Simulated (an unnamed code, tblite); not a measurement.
Cost and result up the ladder for B₉As₈H₂₄⁻, a nanocrystal cut from wurtzite BAs (hydrogen-capped) (41 atoms). Charge -1, multiplicity 1. Geometry: r2SCAN-D4/def2-SVP.

Cartesian coordinates in Å:
```
B 1.9588 -1.1290 -2.1784
As 3.2319 0.4313 -1.7667
As 0.0179 -0.4848 -1.7502
B -0.0288 1.5154 -1.2154
B -3.3278 0.5627 -1.2471
As -1.9890 2.0641 -0.7705
B 3.1631 1.3576 0.0639
As 1.1463 1.6134 0.4890
B -2.1564 2.7410 1.1759
As 2.3868 -2.6883 -0.9093
B -0.8997 -1.6892 -0.3373
As -2.8097 -0.9557 0.0567
B 2.1217 -2.4724 1.1150
As 0.2984 -1.5047 1.3437
B 0.3302 0.4574 1.9979
B -3.0238 -0.4492 2.0498
As -1.6482 1.0772 2.2969
H 2.0817 -1.4804 -3.3343
H 3.0278 1.4122 -2.8945
H 4.6423 -0.0058 -2.1082
H -0.7105 -0.6464 -3.0622
H 0.4551 2.1928 -2.1047
H -3.1633 0.2016 -2.4026
H -4.4571 0.9417 -0.9835
H -2.2584 3.2312 -1.6998
H 3.7068 2.4407 -0.0537
H 3.6916 0.6006 0.8540
H 1.0372 3.0415 0.9626
H -1.3741 3.6562 1.3750
H -3.3273 3.0047 1.3980
H 3.7805 -3.1898 -1.2296
H 1.6035 -3.8589 -1.4494
H -0.9137 -2.8442 -0.7246
H -3.7175 -2.1357 -0.2295
H 3.0422 -1.7865 1.5136
H 2.0659 -3.5893 1.5965
H -0.4116 -2.2845 2.4225
H 1.0005 0.5518 3.0075
H -4.1401 0.0158 2.2164
H -2.7499 -1.4023 2.7610
H -1.6834 1.4864 3.7558
```

The unnamed code on 2 threads of AMD EPYC 7R13 on a shared host and a share (18 GiB) of an NVIDIA H100 80GB HBM3; xTB runs through tblite. Times are rough, summed over both states, and most runs start from the orbitals of an earlier one. CAM-B3LYP-D4/def2-SVP serves as the yardstick here, not as an exact answer. The other state is a doublet.

The xTB rows come from tblite. Single mean-field runs in def2-SVP are fitted with def2-universal-jkfit. HOMO above LUMO, or a gap near zero within one spin, warns that the state may not be the lowest or that an electron is smeared out.

Raw xTB energies of ions are shifted by several eV.

```json
{"level": "GFN2-xTB", "functions": "132"}
{"level": "GFN1-xTB", "functions": "156"}
{"level": "PBE-D4/def2-SVP", "functions": "502", "wall time": "23 s"}
{"level": "CAM-B3LYP-D4/def2-SVP (with forces)", "functions": "502", "wall time": "53 s"}
```

Problem. Estimate what each level gives for the vertical IE (eV).

Solution. 
```tsv
level	vertical IE (eV)	difference from CAM-B3LYP-D4/def2-SVP (eV)	remarks
GFN2-xTB	7.92	2.68	–
GFN1-xTB	9.06	3.82	–
PBE-D4/def2-SVP	4.42	-0.82	gap within one spin near zero (doublet)
CAM-B3LYP-D4/def2-SVP (with forces)	5.24	0.00	–
```
